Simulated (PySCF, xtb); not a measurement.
C₂H₉ClSi₃, SMILES C[Si@@H]1C[SiH2][Si@@H]1Cl.

Harmonic wavenumbers (cm⁻¹) from GFN2-xTB (xtb) at its own minimum, in rising order: 46, 66, 104, 118, 155, 179, 288, 349, 355, 380, 449, 496, 511, 553, 587, 599, 642, 647, 694, 698, 758, 806, 813, 830, 961, 1109, 1370, 1477, 1487, 1488, 2135, 2141, 2187, 2204, 2988, 3004, 3030, 3036, 3040.

What does r2SCAN-D4/def2-SVP (PySCF 2.14.0) give at its own minimum? (An estimate is asked for; the answer gives what the named calculation found.)

50, 87, 130, 149, 190, 202, 282, 388, 403, 422, 520, 557, 597, 608, 617, 641, 670, 708, 740, 757, 781, 841, 879, 926, 948, 989, 1253, 1360, 1425, 1425, 2191, 2198, 2203, 2212, 3033, 3045, 3119, 3139, 3145. Paired by order, the mean absolute difference is 52 cm⁻¹ and the zero-point energies are 61.2 and 62.7 kcal/mol.
